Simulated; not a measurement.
Reaction (cleavage of the Si–Si bond): `O=CO[SiH2][SiH2]O` + `N[SiH2][SiH3]` → `O[SiH2]N[SiH2][SiH3]` + `O=CO[SiH3]`

Gas-phase electronic energies from the program, PBE0-D4/def2-TZVP geometries. CBS: MP2 limit from def2 TZ/QZ plus the TZ coupled-cluster correction, frozen cores. This one scheme is used for every species. Functionals use def2-TZVPP. B3LYP here is the variant with VWN-RPA as its local correlation; programs differ in this. Each species was taken in one conformer, which may not be the lowest.

`O=CO[SiH2][SiH2]O`:

Cartesian coordinates in Å:
```
O -0.965 -1.638 -0.182
C -1.825 -0.919 0.259
O -1.617 0.248 0.830
Si -0.011 0.828 1.035
Si 1.279 0.545 -0.911
O 1.717 -1.025 -1.110
H -2.893 -1.173 0.225
H -0.249 2.244 1.408
H 0.551 0.101 2.203
H 0.489 1.082 -2.057
H 2.525 1.343 -0.782
H 0.998 -1.638 -0.917
```

`N[SiH2][SiH3]`:

Z-matrix (Å, degrees):
```
Si
Si 1 2.341
N 1 1.724 2 108.6
H 1 1.497 2 108.1 3 -126.1
H 1 1.488 2 110.7 3 117.7
H 2 1.489 1 110.3 3 173.7
H 2 1.491 1 110.1 3 54.6
H 2 1.488 1 111.4 3 -65.4
H 3 1.008 1 119.6 2 167.4
H 3 1.007 1 119.6 2 -50.6
```

`O[SiH2]N[SiH2][SiH3]`:

```xyz
14

O    -2.565   -1.159   -0.470
Si   -1.801    0.272   -0.198
N    -0.429    0.557   -1.191
Si    1.252    0.452   -0.787
Si    1.553   -0.317    1.405
H    -2.068   -1.965   -0.321
H    -1.293    0.342    1.197
H    -2.853    1.277   -0.465
H    -0.627    0.768   -2.161
H     1.950   -0.492   -1.709
H     1.937    1.768   -0.943
H     0.804   -1.584    1.633
H     1.135    0.678    2.427
H     3.005   -0.597    1.583
```

`O=CO[SiH3]`:

```xyz
8

O    -0.103   -0.317   -1.830
C     0.884   -0.288   -1.152
O     0.886   -0.054    0.157
Si   -0.611    0.219    0.911
H     1.902   -0.450   -1.532
H    -0.231    0.436    2.324
H    -1.252    1.427    0.348
H    -1.475   -0.973    0.775
```

```json
{"level": "PBE0-D4", "ΔE (eV)": "-0.64"}
{"level": "ωB97M-V", "ΔE (eV)": "-0.82"}
{"level": "PBE0", "ΔE (eV)": "-0.63"}
{"level": "B3LYP", "ΔE (eV)": "-0.71"}
```

(1) What does CCSD(T)/CBS give? (Best estimate.)

Largest T1 diagnostic among the species: 0.016.

Answers

(1) Computed: -0.80 eV. The listed levels differ from it by 0.16, -0.02, 0.17, 0.09 eV.

From PBE to PBE0 (25 % exact exchange), in def2-TZVPP and without D4, ΔE moves by −0.08 eV.

CCSD(T)/CBS has its own doubt, a few kJ/mol and more with outer-core shells, so smaller differences from it don't rank the levels.

Wall-clock times of runs on species here (8 to 14 atoms): PBE0-D4/def2-TZVPP single point (4 runs), 2.1 to 7.5 s each on 2 threads, plus one NVIDIA H100 GPU for 2 of the runs; CCSD(T)/def2-TZVPP single point (4 runs), 4.2 to 48 s each on 2 threads, plus one NVIDIA H100 GPU for 3 of the runs; B97M-V/def2-TZVPP single point (2 runs), 8.5 to 15 s each on 2 threads; PBE0-D4/def2-TZVP vibrational analysis, 78 s on 2 threads. They ran on AMD EPYC 7R13 or Arm Neoverse V2 (where recorded). Some hosts and some GPUs were shared, so the times are rough. The program was a development build.
